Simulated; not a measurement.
```xyz
8

O     1.0239    0.9973    0.9648
Si   -0.3310    0.1158    0.7270
C    -0.2581   -0.5812   -1.0234
S     1.0047   -0.2523   -1.9728
H     1.5983    1.0011    0.1861
H    -1.5552    0.9490    0.8504
H    -0.4203   -1.0191    1.6820
H    -1.0622   -1.2106   -1.4140
```

Total charge 0; spin multiplicity 1.

Problem. List the PBE/def2-TZVPP orbital energies in eV (the Gaussian-basis code of the program). (An estimate is asked.)

Solution. The program gave: Occupied: -2396.24, -1780.24, -510.33, -270.82, -209.16, -155.33, -155.26, -155.03, -137.92, -94.68, -94.65, -94.63, -25.12, -20.13, -15.09, -13.57, -11.88, -10.56, -9.57, -9.25, -8.49, -8.22, -7.35, -5.69. Lowest empty: -3.93, -0.64, 0.22, 0.81, 1.21, 1.85, 1.98, 1.99.
